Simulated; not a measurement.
Polarisabilities and homonuclear dispersion coefficients (atomic units). Code: a radial shooting solver on a logarithmic mesh with Libxc functionals. Model: scalar-relativistic Kohn-Sham, PBE, spin-polarised, spherical densities, finite nucleus; Fermi nuclear charge, rms radius of each element as measured or else 0.836 A^(1/3) + 0.57 fm. Response by self-consistent Sternheimer equations with the Hartree and adiabatic LDA kernel, the relativistic mass of each level held fixed and spin-orbit coupling left out. "Uncoupled" leaves out the induced potential. Quadrupole and octupole values are given only where no p, d or f shell is open.

species  configuration  alpha1 (bohr^3)  alpha1, uncoupled  alpha2 (bohr^5)  alpha3 (bohr^7)          C6          C8  recommended alpha1
He                [He]            1.593              1.731            3.416            17.69       1.743       19.87   1.38375 +/- 2e-05
Li+               [He]           0.2084             0.2224           0.1376           0.2235     0.08666      0.3137                   -
Be2+              [He]          0.05526            0.05818          0.01750          0.01382     0.01204     0.02118                   -
B3+               [He]          0.02050            0.02138         0.003796         0.001770    0.002745    0.002845                   -
C4+               [He]         0.009274           0.009611         0.001125        0.0003459   0.0008410   0.0005735                   -
N5+               [He]         0.004787           0.004938        0.0004096       0.00008926   0.0003125   0.0001501                   -
O6+               [He]         0.002714           0.002790        0.0001725       0.00002803   0.0001322  0.00004702                   -
F7+               [He]         0.001652           0.001692       0.00008102       0.00001019  0.00006171  0.00001704                   -
Ne8+              [He]         0.001061           0.001085       0.00004140        4.150e-06  0.00003157   7.042e-06                   -

Recommended values: Schwerdtfeger and Nagle, table of static dipole polarisabilities (2023 update), measured or computed.

Timing: 9 timed runs behind this took 0.09 to 2.9 s of wall time each (median 0.09 s), on one thread (processor not recorded).
